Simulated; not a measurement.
Energy profile

The step: CH₁₂O₃Si₄ ([CH3][Si]([O][SiH3])([O][SiH3])[O][SiH3]) + NH₃ → CH₁₁NO₂Si₃ ([CH3][Si]([NH2])([O][SiH3])[O][SiH3]) + SiH₄O ([OH][SiH3]); bonds formed: Si1–N10, O2–H9; bonds broken: Si1–O2, H9–N10 (atoms numbered as in the saddle structure below).

```xyz
24
angstrom
Si -0.1904 0.6354 0.8493
O 0.8238 -0.1212 -1.0249
Si 1.3554 -1.4020 -1.8520
O -1.0786 1.3995 -0.2652
Si -1.1397 1.3116 -1.9236
O -0.3586 -0.9253 1.2509
Si -0.9994 -2.3646 0.7898
C -0.6873 1.5093 2.4220
H 1.8001 0.7493 -0.1357
N 1.6231 1.1548 0.8310
H 1.5181 -2.6082 -0.9765
H 0.4453 -1.7936 -2.9680
H 2.7036 -1.1348 -2.4457
H 0.0331 1.9381 -2.5789
H -1.4417 -0.0388 -2.4485
H -2.3155 2.1716 -2.2454
H -2.2872 -2.5484 1.5093
H -0.0632 -3.4451 1.1801
H -1.2554 -2.3969 -0.6709
H -0.5576 2.5928 2.3483
H -1.7456 1.3256 2.6232
H -0.1249 1.1495 3.2883
H 1.7675 2.1562 0.9019
H 2.1755 0.6854 1.5410
```

Electronic energies by CCSD(T) at an estimated basis limit (MP2 extrapolated from triple and quadruple zeta, plus CCSD(T) − MP2 in triple zeta), on PBE0-D4/def2-TZVP structures; CH₁₅NO₃Si₄, closed shell; no counterpoise correction. Basis: def2-TZVPP and def2-QZVPP; cores frozen in the correlated methods. Extrapolation: Hartree–Fock as exp(−7.88 √X), correlation as X^−2.97.

Question: Give the profile in kcal/mol, counted from the separated reactants. (An estimate is asked for; the value comes from the calculation.)

Answer: Computed:
```csv
point,kcal/mol
"separated: CH₁₂O₃Si₄ (linked as [CH3][Si]([O][SiH3])([O][SiH3])[O][SiH3]; Si1, O2, Si3, O4, Si5, O6, Si7, C8, H11, H12, H13, H14, H15, H16, H17, H18, H19, H20, H21, H22; singlet) + NH₃ (H9, N10, H23, H24; singlet)",0.00
start structure,-4.48
saddle,33.72
end structure,9.21
"separated: CH₁₁NO₂Si₃ (linked as [CH3][Si]([NH2])([O][SiH3])[O][SiH3]; Si1, O4, Si5, O6, Si7, C8, N10, H14, H15, H16, H17, H18, H19, H20, H21, H22, H23, H24; singlet) + SiH₄O (linked as [OH][SiH3]; O2, Si3, H9, H11, H12, H13; singlet)",17.84
```

T1 diagnostic: at most 0.013.

For scale, one of the runs: CCSD(T)/def2-TZVPP, 533 basis functions, launched by `dft run in.yaml --threads 4 --pin off --events-out ev --progress --plain --max-ram 66560MiB --backend cuda --devices 0, --max-vram 37GiB`. The run took 3 min on 4 CPU threads of an AMD EPYC 7R13 and a share of one NVIDIA H100 (shared host), with 2.8 GiB of host memory at its peak.
